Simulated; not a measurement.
Reactions of C$_{6}$H$_{17}$ClHfN$_{2}$O, SMILES `CC[N](CC)[Hf]([OH])([Cl])[N](C)C`.

Computed with an electronic-structure code on PBE0-D4/def2-TZVP structures; ΔE is electronic, products minus reactants. CCSD(T)/CBS is the MP2 limit (def2-TZVPP, def2-QZVPP) plus CCSD(T) − MP2 in def2-TZVPP, frozen cores. This one scheme is used for every species. DFT in def2-TZVPP. B3LYP here is the variant with VWN-RPA as its local correlation; programs differ in this. Elements past krypton have def2 core potentials. For Hf outer-core shells are correlated without core-valence functions, which leaves a few kJ/mol of doubt a bond. Each species was taken in one conformer, which may not be the lowest.

| reaction | B3LYP-D4 (kJ/mol) | ωB97M-V (kJ/mol) | MP2/CBS(def2) (kJ/mol) | B97M-V (kJ/mol) | CCSD(T)/CBS(def2) (kJ/mol) |
| --- | --- | --- | --- | --- | --- |
| `CC[N](CC)[Hf]([OH])([Cl])[N](C)C` + acetylene → `C#[C][Hf]([OH])([Cl])[N](C)C` + diethylamine | 25 | 27 | 34 | 22 | 30 |
| `CC[N](CC)[Hf]([OH])([Cl])[N](C)C` + NH₃ → `C[N](C)[Hf]([NH2])([OH])[Cl]` + diethylamine | 3 | 4 | 17 | 8 | 11 |
| `CC[N](CC)[Hf]([OH])([Cl])[N](C)C` + HCl → `CC[N](CC)[Hf]([Cl])([Cl])[N](C)C` + H₂O | -45 | -43 | -55 | -46 | -49 |
| `CC[N](CC)[Hf]([OH])([Cl])[N](C)C` → `CC[O][Hf]([Cl])([N](C)C)[N](C)C` | 28 | 40 | 48 | 35 | 42 |
| `CC[N](CC)[Hf]([OH])([Cl])[N](C)C` + dimethylamine → `C[N](C)[Hf]([OH])([Cl])[N](C)C` + diethylamine | -6 | -2 | 0 | -2 | -1 |

Largest T1 diagnostic: 0.015, for `C#[C][Hf]([OH])([Cl])[N](C)C`.

Wall-clock times of runs on species here (2 to 28 atoms): PBE0-D4/def2-TZVPP single point (12 runs), 0.2 to 3.9 s each on 2 to 11 threads, plus one NVIDIA H100 GPU for 6 of the runs; PBE0-D4/def2-TZVP vibrational analysis (8 runs), 0.8 s to 4 min each on 2 to 4 threads, plus one NVIDIA H100 GPU for 2 of the runs. They ran on AMD EPYC 7R13 or Arm Neoverse V2 (where recorded). Some hosts and some GPUs were shared with other jobs. The program was a development build.
